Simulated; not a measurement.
The dubnium ion Db4+, configuration [Hg] 5f14 6p5 6d1 7d1 (not the ground configuration). All-electron calculation, Dirac Kohn-Sham, B86b exchange with PBE correlation, spin-unpolarised, spherical densities, finite nucleus; open shells fill j = l - 1/2 first; Fermi nuclear charge, rms radius 5.96 fm (estimated from 0.836 A^(1/3) + 0.57 fm). Program: a radial shooting solver on a logarithmic mesh with Libxc functionals.

Normalised radial functions P(r) = r R(r) (large component), r in bohr:

```
   r/bohr * 6s1/2, o 5f5/2, + 6d3/2 (the largest magnitude, 1.17, reaches the edge; | marks zero, & curves that meet)
0.0005596                             & *
0.0007768                             & *
  0.00107                             &  *
 0.001473                             &  *
 0.002045                             &  *
 0.002816                             &   *
 0.003878                             &   *
 0.005384                             &   *
 0.007414                             &  *
  0.01021                             &*
  0.01417                            *&
  0.01952                         *   o+
  0.02688                       *     o +
  0.03732                         *   |o +
  0.05139                             * o +
  0.07077                             |   o+*
  0.09824                             |  +   *o
   0.1353                            &|           o
   0.1863                   *   +     |              o
   0.2586                        &    |         o
   0.3562                          o  | +        *
   0.4944          o                  |        +  *
   0.6809  o                 *        |     +
   0.9377   * o                +      |
    1.302       *   +   o             |
    1.793          +         *  o     |
    2.469                +          & |
    3.427                        +    &
    4.719                            +&
    6.499                             &
    9.022                             &
    12.42                             &
```

6s1/2: eigenvalue -130.65 eV, 5 radial nodes at r = 0.0118, 0.0507, 0.131, 0.286, 0.603 bohr, <r> = 1.10 bohr, 90 % of the charge inside 1.56 bohr. 5f5/2: eigenvalue -72.756 eV, 1 radial node at r = 0.335 bohr, <r> = 0.875 bohr, 90 % of the charge inside 1.35 bohr. 6d3/2: eigenvalue -44.804 eV, 3 radial nodes at r = 0.126, 0.327, 0.795 bohr, <r> = 1.83 bohr, 90 % of the charge inside 2.67 bohr.

The calculation behind this took 0.34 s of wall time on one thread (processor not recorded).
